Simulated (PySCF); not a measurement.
Values are calculated unless marked as measured or tabulated.
**SiGeH4O2F**

SiGeH4O2F is a small molecule (built as: Ge site whose three back bonds go to OSiH3, OH, F), neutral, doublet. The structure, one conformer, was relaxed in the gas phase by PBE0-D3(BJ)/def2-SVP. No frequency run checks that it is a minimum.

SMILES: [OH][Ge]([F])[O][SiH3]

Coordinates in Å:
```
Ge1    -1.350    0.147   -0.414
O2      0.225   -0.273    0.242
Si3     1.837    0.019   -0.073
O4     -2.443   -1.081    0.241
F5     -1.820    1.678    0.288
H6      2.287   -0.780   -1.252
H7      2.610   -0.388    1.133
H8      2.067    1.467   -0.358
H9     -3.368   -0.812    0.184
```

EPR values by unrestricted B3LYP, IGLO-III on F O Si, def2-TZVP-core on Ge, pcH-1 on H (-core: s and p functions uncontracted, three tight s functions added).

**Question.** Predict g and the largest hyperfine couplings. Where does the spin sit?

**Answer.** g = 1.9943, 1.9985, 2.0025. The spin sits on Ge1 (71 %, bonded to 1 F + 2 O) by Mulliken populations.
```json
{"atom": "F5", "isotope": "19F", "isotropic (MHz)": "298.0", "dipolar, principal values (MHz)": "-177.9, -174.6, 352.5"}
{"atom": "Ge1", "isotope": "73Ge", "isotropic (MHz)": "-506.0", "dipolar, principal values (MHz)": "-40.5, 19.8, 20.7"}
{"atom": "O2", "isotope": "17O", "isotropic (MHz)": "-48.3", "dipolar, principal values (MHz)": "-45.1, 22.3, 22.8"}
{"atom": "O4", "isotope": "17O", "isotropic (MHz)": "-35.8", "dipolar, principal values (MHz)": "-54.2, 26.7, 27.5"}
{"atom": "H9", "isotope": "1H", "isotropic (MHz)": "-11.3", "dipolar, principal values (MHz)": "-14.1, -3.9, 18.0"}
{"atom": "H7", "isotope": "1H", "isotropic (MHz)": "10.8", "dipolar, principal values (MHz)": "-1.4, -0.8, 2.1"}
```

**Question.** How do the isotropic couplings move with BHandHLYP?

**Answer.** F5 298.0 to 333.7 MHz, Ge1 -506.0 to -533.7 MHz, O2 -48.3 to -52.8 MHz, O4 -35.8 to -41.2 MHz.

Hyperfine couplings lack scalar relativity, which matters from Cu on.

Cost: of two timed runs behind this (inputs of 9 atoms), the shorter took 3 min of wall time and the longer 3.1 min, on one thread of Arm Neoverse V1. The hosts were shared with other jobs.
